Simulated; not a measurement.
Reaction (ligand exchange at the Si–C bond): `BCC(O)[SiH3]` + silanol → disiloxane + `BCCO`

Computed with an electronic-structure code on PBE0-D4/def2-TZVP structures; ΔE is electronic, products minus reactants. CBS: MP2 limit from def2 TZ/QZ plus the TZ coupled-cluster correction, frozen cores. DFT in def2-TZVPP. B3LYP here is the variant with VWN-RPA as its local correlation; programs differ in this. Each species was taken in one conformer, which may not be the lowest.

CCSD(T)/CBS gives -29.8 kcal/mol.

Q: Another level gave -31.5 kcal/mol. Which?
A. PBE0/def2-TZVPP
B. PBE-D4/def2-TZVPP
C. B3LYP-D4/def2-TZVPP
D. SCS-MP2/def2-TZVPP

A: D. SCS-MP2/def2-TZVPP -31.5, B3LYP-D4 -30.3, PBE-D4 -25.9, PBE0 -28.6 kcal/mol.

Largest T1 diagnostic among the species: 0.011.

In def2-TZVPP, CCSD(T) changes the Hartree–Fock value by +7.4 kcal/mol (the triples alone add +1.2 kcal/mol) and MP2 changes it by +7.1 kcal/mol. The D4 term adds +1.2 kcal/mol with B3LYP and +0.6 kcal/mol with PBE0; it sums over pairs of atoms, weighted by their polarisabilities, and B3LYP, whose exchange is more repulsive, gets the larger term. From PBE to PBE0 (25 % exact exchange), in def2-TZVPP and without D4, ΔE moves by −2.0 kcal/mol.

CCSD(T)/CBS has its own doubt, a few kJ/mol and more with outer-core shells, so smaller differences from it don't rank the levels.

Wall times of runs on species here (6 to 14 atoms): PBE-D4/def2-TZVPP single point (4 runs), 1.1 to 3.7 s each; CCSD(T)/def2-TZVPP single point (4 runs), 5.5 s to 5.7 min each. They ran on 2 to 4 threads of various Arm Neoverse and Intel Xeon processors (where recorded). Some hosts were shared, and the program was a development build.
